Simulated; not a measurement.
Task: All-electron atom: Sg+ in [Rn] 5f14 6d3 7s2 (the NIST ground configuration). Method: Dirac Kohn-Sham, exchange-only LDA, spin-unpolarised, spherical densities, point nucleus; open shells fill j = l - 1/2 first; computed with a radial shooting solver on a logarithmic mesh with Libxc functionals. Some entries of the table are withheld. Estimate them.

orbital  occ.  eigenvalue (eV)  <r> (bohr)
1s1/2       2              (1)     0.01082
2s1/2       2        -32819.25     0.04453
2p1/2       2        -31754.95     0.03521
2p3/2       4        -23767.29     0.04758
3s1/2       2        -8648.227      0.1173
3p1/2       2        -8171.588      0.1092
3p3/2       4        -6263.992      0.1313
3d3/2       4        -5566.633      0.1122
3d5/2       6        -5220.033      0.1184
4s1/2       2        -2388.808      0.2523
4p1/2       2        -2167.161      0.2488
4p3/2       4        -1635.737      0.2900
4d3/2       4        -1302.774         (2)
4d5/2       6        -1212.570         (3)
4f5/2       6        -773.7758      0.2739
4f7/2       8        -747.8864      0.2792
5s1/2       2        -584.8901      0.5051
5p1/2       2        -490.5518      0.5174
5p3/2       4        -344.8146      0.6019
5d3/2       4        -211.1462      0.6471
5d5/2       6        -190.0837      0.6744
6s1/2       2         -97.6754       1.081
6p1/2       2         -67.3942       1.182
6p3/2       4         -42.1522       1.445
5f5/2       6         -38.0952      0.8546
5f7/2       8         -34.3970      0.8791
7s1/2       2         -13.1310       2.826
6d3/2       3         -11.3665       2.115
6d5/2       0          -9.8335       2.281

Result: 
(1) 1s1/2 eigenvalue (eV): -165825.3
(2) 4d3/2 <r> (bohr): 0.2822
(3) 4d5/2 <r> (bohr): 0.2936

The calculation behind this needed 0.21 s on one thread of Arm Neoverse V2. The host was shared, so the time is rough.
